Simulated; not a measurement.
System: CH$_{7}$Cl$_{2}$NSi$_{2}$, charge 0, multiplicity 1. SMILES: C[Si](Cl)(Cl)N[SiH3]

Atoms: C1, Si2, Cl3, Cl4, N5, Si6, H7, H8, H9, H10, H11, H12, H13. Bonds: C1-Si2, C1-H7, C1-H8, C1-H9, Si2-Cl3, Si2-Cl4, Si2-N5, N5-Si6, N5-H10, Si6-H11, Si6-H12, Si6-H13.

Optimised bond lengths (Å) and angles (degrees) at several levels: HF/def2-TZVP with the program; SVWN5/def2-TZVP with the program; PBE/def2-TZVP with the program; r2SCAN/def2-TZVP with the program; B3LYP-D3(BJ)/def2-TZVP with the program; PBE0/def2-TZVP with the program; wB97X-V/def2-TZVP with the program.

```
coordinate  HF/def2-TZVP  SVWN5/def2-TZVP  PBE/def2-TZVP  r2SCAN/def2-TZVP  B3LYP-D3(BJ)/def2-TZVP  PBE0/def2-TZVP  wB97X-V/def2-TZVP
----------  ------------  ---------------  -------------  ----------------  ----------------------  --------------  -----------------
C1-Si2             1.852            1.831          1.858             1.845                   1.849           1.846              1.848
C1-H7              1.085            1.101          1.099             1.092                   1.091           1.092              1.094
C1-H8              1.084            1.100          1.098             1.092                   1.090           1.091              1.093
Si2-Cl3            2.064            2.054          2.080             2.065                   2.072           2.062              2.060
Si2-Cl4            2.058            2.045          2.071             2.057                   2.064           2.054              2.053
Si2-N5             1.697            1.701          1.721             1.708                   1.707           1.706              1.707
N5-Si6             1.728            1.728          1.748             1.735                   1.737           1.734              1.737
N5-H10             0.999            1.022          1.020             1.013                   1.012           1.011              1.012
Si2-C1-H7          110.2            110.2          110.1             110.2                   110.0           110.2              110.1
Si2-C1-H8          110.4            110.4          110.1             110.4                   110.5           110.1              110.3
Si2-C1-H9          110.7            110.0          110.5             110.5                   110.3           110.5              110.4
H7-C1-H8           108.7            109.1          109.0             108.9                   109.0           108.9              108.9
H7-C1-H9           108.6            108.8          108.8             108.7                   108.7           108.8              108.7
```
